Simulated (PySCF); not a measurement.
Calculation: PBE-D3(BJ)/def2-TZVP // PBE0-D3(BJ)/def2-SVP (PySCF). Gas-phase values, no solvent. One relaxed conformer stands for a flexible species; it need not be the lowest. 

Reference species (SMILES): `[SiH3]C([SiH3])([SiH3])[SiH3]` (neutral, multiplicity 1).

```json
{
 "HOMO–LUMO gap": "6.45 eV",
 "LUMO": "-1.16 eV"
}
```

Changed species: `CCC([SiH3])([SiH3])[SiH3]` (C–C–C–Si torsion 62°) (1 of 4 SiH3 replaced by C2H5; the reference has 0 of 4 SiH3 replaced by C2H5).

### Question
Give the shifts of the HOMO–LUMO gap and LUMO.

### Answer
the HOMO–LUMO gap falls by 0.08 eV, to 6.37 eV; the LUMO goes up by 0.42 eV, to -0.74 eV.
